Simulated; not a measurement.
The numbers below are computed, except where a source is named.
Bk II, 96 electrons, occupied as [Rn] 5f9 7p1 (not the ground configuration).

Code: a radial shooting solver on a logarithmic mesh with Libxc functionals. Model: scalar-relativistic Kohn-Sham, B86b exchange with PBE correlation, spin-unpolarised, spherical densities, finite nucleus; Fermi nuclear charge, rms radius 5.82 fm (estimated from 0.836 A^(1/3) + 0.57 fm).

Energy parts (hartree):
part                       energy
total                 -32049.6314
kinetic                38543.3062
electron-nucleus      -81885.6632
Hartree                11814.2373
exchange-correlation    -521.5118

Orbitals (lengths in bohr, moments of r in powers of bohr; r(max) is where P^2 peaks):
| orbital | occ. | eigenvalue (hartree) | <r^2> | r(max) | <1/r> |
|---|---|---|---|---|---|
| 1s | 2 | -4853.701 | 0.0002247 | 0.007360 | 135.3 |
| 2s | 2 | -926.7010 | 0.003332 | 0.04444 | 31.93 |
| 2p | 6 | -755.1858 | 0.003068 | 0.03857 | 25.86 |
| 3s | 2 | -238.1350 | 0.02136 | 0.1262 | 11.71 |
| 3p | 6 | -191.0967 | 0.02340 | 0.1303 | 10.02 |
| 3d | 10 | -153.4718 | 0.01958 | 0.1068 | 9.237 |
| 4s | 2 | -62.71950 | 0.09741 | 0.2803 | 5.128 |
| 4p | 6 | -47.38186 | 0.1153 | 0.3021 | 4.448 |
| 4d | 10 | -33.06233 | 0.1250 | 0.3047 | 4.016 |
| 4f | 14 | -18.30814 | 0.1203 | 0.2619 | 3.677 |
| 5s | 2 | -14.43626 | 0.4041 | 0.5743 | 2.354 |
| 5p | 6 | -9.57417 | 0.5184 | 0.6408 | 2.013 |
| 5d | 10 | -4.76094 | 0.7076 | 0.7173 | 1.684 |
| 6s | 2 | -2.29678 | 1.977 | 1.213 | 0.9950 |
| 6p | 6 | -1.17392 | 3.167 | 1.471 | 0.7696 |
| 5f | 9 | -0.43129 | 1.891 | 0.8967 | 1.100 |
| 7p | 1 | -0.22011 | 27.20 | 4.412 | 0.2484 |

The highest occupied level is 7p at -5.989 eV. Summed over all electrons, <r^2> = 82.40 bohr^2, which gives a Langevin (diamagnetic) susceptibility term of -65.3 x 10^-6 cm^3/mol. The electron density at the nucleus is 1.055e+07 e/bohr^3 (large components only). The density falls to 0.001 e/bohr^3 at r = 4.74 bohr.

The run behind this took 0.19 s (wall time) on one thread (processor not recorded).
